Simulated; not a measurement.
Reactions of `N[Si](O)(O)O`.

Calculated with an electronic-structure code (gas phase, PBE0-D4/def2-TZVP geometries, no zero-point term in ΔE). CBS: MP2 limit from def2 TZ/QZ plus the TZ coupled-cluster correction, frozen cores. This one scheme is used for every species, atoms too. DFT in def2-TZVPP. No spin–orbit coupling; open shells (•) take unrestricted orbitals. Spin–orbit coupling would lower the free atoms: a little for O, Si. For Se outer-core shells are correlated without core-valence functions, so the limit isn't a true one: a few kJ/mol of doubt a bond, and 10 to 20 or more in all where bonds break to atoms. Scalar relativity is left out up to krypton. One conformer a species, not always the lowest.

| reaction | PBE0-D4 (kJ/mol) | B2PLYP (kJ/mol) | MP2/CBS(def2) (kJ/mol) | ωB97X-V (kJ/mol) |
| --- | --- | --- | --- | --- |
| `N[Si](O)(O)O` + H–F → `O[Si](O)(O)F` + NH₃ | -84 | -93 | -84 | -89 |
| `N[Si](O)(O)O` + H–F → `N[Si](O)(O)F` + H₂O | -43 | -47 | -44 | -46 |
| `N[Si](O)(O)O` + `O[SiH2]O` → `O[SiH2]O[Si](O)(O)O` + NH₃ | -67 | -68 | -69 | -69 |
| `N[Si](O)(O)O` + H₂ → `O[SiH](O)O` + NH₃ | 50 | 48 | 56 | 51 |
| `N[Si](O)(O)O` + `C=CS` → `C=CS[Si](O)(O)O` + NH₃ | 2 | 16 | 4 | 10 |
| `N[Si](O)(O)O` → `[OH]`• + `N[Si](O)O`• | 565 | 574 | 621 | 584 |
| `N[Si](O)(O)O` + H₂Se → `O[Si](O)(O)[SeH]` + NH₃ | 2 | 11 | 1 | 9 |
| `N[Si](O)(O)O` + `CCO` → `CCO[Si](O)(O)O` + NH₃ | -47 | -49 | -51 | -50 |
| `N[Si](O)(O)O` + NH₃ → `N[Si](N)(O)O` + H₂O | 46 | 51 | 45 | 49 |
| `N[Si](O)(O)O` → 5 H• + N• + 3 O• + Si• | 3934 | 3943 | 4127 | 3992 |

**Question.** Give the CCSD(T)/CBS values in the same order. (An estimate is asked.)

**Answer.** Computed: -86, -45, -71, 52, 8, 593, 6, -51, 47, 4015 kJ/mol.

Largest T1 diagnostic: 0.014, for `N[Si](O)O`•.

Wall-clock times of runs on species here (2 to 15 atoms): PBE0-D4/def2-TZVPP single point (19 runs), 0.05 to 3.6 s each on 2 to 4 threads, plus one NVIDIA H100 GPU for 3 of the runs; PBE0-D4/def2-TZVP vibrational analysis (16 runs), 0.15 s to 2.5 min each on 2 to 4 threads. They ran on various AMD EPYC, Arm Neoverse and Intel Xeon processors (where recorded). Some hosts and some GPUs were shared with other jobs. The program was a development build.
